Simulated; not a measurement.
Species: Cm45+. Configuration: [Kr] 4d10 4f5 (the NIST ground configuration). Calculated with a radial shooting solver on a logarithmic mesh with Libxc functionals: non-relativistic Kohn-Sham, TPSS, spin-polarised, spherical densities, point nucleus; open shells are filled with parallel spins first (spin-orbit coupling, left out, can overturn this in heavy ions); meta-GGA in the generalised Kohn-Sham scheme; relativity is left out, which matters for an element this heavy.

Normalised radial functions P(r) = r R(r), r in bohr:

```
   r/bohr * 4d up, o 5s up (the largest magnitude, 2.05, reaches the edge; | marks zero, & curves that meet)
  0.00189                             * o
 0.002775                             *  o
 0.004107                             *   o
 0.006029                             *    o
 0.008852                             *    o
    0.013                             |* o
  0.01923                             o *
  0.02824                         o   |   *
  0.04146                      o      |       *
  0.06135                         o   |             *
  0.09007                             |     o          *
   0.1322                             |       * o
   0.1942                *        o   |
   0.2873  *            o             |
   0.4218          *                  |        o
   0.6193                        *    |                     o
   0.9166                             *      o
    1.346                             &
```

4d up: eigenvalue -2577.3 eV, 1 radial node at r = 0.156 bohr, <r> = 0.312 bohr, 90 % of the charge inside 0.455 bohr. 5s up (empty): eigenvalue -1646.9 eV, 4 radial nodes at r = 0.0199, 0.0733, 0.178, 0.374 bohr, <r> = 0.570 bohr, 90 % of the charge inside 0.788 bohr.

Run time: the calculation behind this took 0.14 s of wall time on one thread (processor not recorded).
